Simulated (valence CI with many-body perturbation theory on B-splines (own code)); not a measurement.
Ds LXXXVII: E2, M1 decay

Method: valence CI with perturbative core correlation (CI+MBPT): six valence electrons over a frozen Dirac-Fock core [Ar], a basis of 7 s, 7 p, 8 d, 6 f, 4 g, 1 h functions for each j, with the one-electron correlation potential Σ1 (screened to all orders), the two-electron term Σ2, the three-electron term Σ3, Breit, model QED; selected single and double excitations, second order for the rest, scaled by the run's own slope (own B-spline code, finite nucleus).

No measured spectrum was set against this ion. As an estimate, large intervals hold to a few tenths of a per cent, small ones and those within an open d or f shell to about a per cent. Among the levels kept, up to 420 cm⁻¹ of a level comes from second order outside the variational space, and about a tenth of that is noise between levels of different J, which matters for small intervals. The list stops below the first excitations out of the core. Only levels of the ground parity were solved; by the run's estimate the other parity begins above the list, which can be wrong where configurations are misplaced.

Lines 1 to 5 of 5 in falling wavelength, among levels below 447.48 eV, chosen from the decays that carry over 1 % of a level's rate. Wavelengths and rates use the calculated energies. Electric multipoles are in the length gauge with retardation, E1 and E2 with the static RPA response of the core. M1 uses the relativistic operator with retardation. S is in atomic units (e²a₀⁴ for E2 and M2, e²a₀⁶ for E3), for M1 in squared Bohr magnetons. Weak lines are less certain than strong ones. Lines between different terms over intervals too small for the method are left out, as are lines whose strength nearly cancels.

Levels are named by their leading jj configuration (3d3/2^4 stands for four electrons in 3d with j = 3/2), which in mixed levels can hold well under half, so a name can repeat and another be missing.

```
λ vac (nm)                  Upper                  Lower  Type   A (s⁻¹)  S (a.u.)
     79.66  (3d3/2^4 3d5/2^2) J=2  (3d3/2^4 3d5/2^2) J=4    E2  1.25e-01  1.79e-04
     33.95  (3d3/2^4 3d5/2^2) J=0  (3d3/2^4 3d5/2^2) J=2    E2  3.51e+01  1.41e-04
     2.897  (3d3/2^3 3d5/2^3) J=3  (3d3/2^4 3d5/2^2) J=2    M1  2.92e+08  1.84e+00
     2.805  (3d3/2^3 3d5/2^3) J=4  (3d3/2^4 3d5/2^2) J=4    M1  9.24e+08  6.81e+00
     2.796  (3d3/2^3 3d5/2^3) J=3  (3d3/2^4 3d5/2^2) J=4    M1  7.98e+08  4.52e+00
```

The calculation behind this took 4.2 min (wall time) on one thread of Intel Xeon at 2.3 GHz. The host was shared, so the time is rough.
